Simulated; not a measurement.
CH6B2Si. Total charge 0; spin multiplicity 1. The bonds changed during the relaxation, so this is another structure than the one it started from. All single points use the PBE0-D4/def2-TZVP geometry.

```xyz
10

B     0.572   -0.076   -1.340
Si    0.252    1.303   -0.072
B     0.050   -0.781    0.108
C    -0.859    0.209    0.958
H     1.177   -0.353   -2.319
H    -0.451   -0.895   -1.161
H     1.389    1.978    0.618
H     0.501   -1.825    0.469
H    -1.913    0.264    0.701
H    -0.716    0.177    2.036
```

**Question.** What is the dipole moment at B3LYP/def2-TZVPP? (Estimate.)

**Answer.** The calculation gave: 1.06 D, with components (-0.66, 0.71, 0.42) D in this frame, pointing from negative to positive charge.

**Question.** And with PBE, r2SCAN, ωB97M-V? (Best estimate.)

**Answer.** The program gave: PBE 1.04 D, r2SCAN 1.03 D, ωB97M-V 1.15 D.

**Question.** Give the Mulliken charges with B3LYP, ωB97M-V, PBE in def2-TZVPP. (Best estimate.)

**Answer.** The program gave:
| atom | B3LYP | ωB97M-V | PBE |
| --- | --- | --- | --- |
| B1 | -0.10 | -0.19 | -0.10 |
| Si2 | 0.05 | 0.06 | 0.03 |
| B3 | 0.05 | -0.09 | 0.02 |
| C4 | -0.31 | -0.36 | -0.25 |
| H5 | 0.08 | 0.13 | 0.06 |
| H6 | 0.03 | 0.10 | 0.05 |
| H7 | -0.07 | -0.02 | -0.06 |
| H8 | 0.05 | 0.10 | 0.03 |
| H9 | 0.12 | 0.13 | 0.12 |
| H10 | 0.10 | 0.12 | 0.09 |

B3LYP here is the variant with VWN-RPA as its local correlation; programs differ in this.

Wall times of runs on this molecule (10 atoms): PBE0-D4/def2-TZVPP single point, 3 s; B97M-V/def2-TZVPP single point, 8 s; wB97M-V/def2-TZVPP single point, 11 s; PBE0-D4/def2-TZVP relaxation, 23 s; PBE0-D4/def2-TZVP vibrational analysis, 2.1 min. They ran on 2 threads of AMD EPYC 7B13. The hosts were shared, and the program was a development build.
